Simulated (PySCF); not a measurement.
## Correlation energy of Bk⁸⁰⁺ (berkelium, charge +80)

[Ne] 3s2 3p5, 2P determinant. Computed with PySCF 2.14 in an even-tempered Gaussian basis (16 s from 29 bohr⁻², ratio 2.5; 13 p from 37 bohr⁻², ratio 2.5; 4 d from 150 bohr⁻², ratio 2.7; 4 f from 220 bohr⁻², ratio 2.7), with the spin-free X2C one-electron Hamiltonian (Gaussian nucleus). Frozen: 1s2; 15 electrons correlated; the 18 highest virtual orbitals of each spin left out.

```json
{"level": "CCSD", "correlation energy (mhartree)": "-714.10"}
{"level": "(T)", "correlation energy (mhartree)": "-0.33"}
{"level": "CCSD(T)", "correlation energy (mhartree)": "-714.43"}
```

Diagnostics: T1 = 0.00012, D1 = 0.0005, largest double amplitude 0.009.

Spin-orbit coupling, absent here, splits the open shell strongly.

Cost of the coupled-cluster step: roughly 50 core-seconds, for 15 correlated electrons.

At this charge the one-electron X2C treatment keeps the bare 1/r₁₂, with no two-electron picture change or Breit term. The effect here is smaller than on the frozen 1s shell; and a scalar Hamiltonian misses the large spin-orbit splitting of the p shells, which matters for ns² → np² pairs.
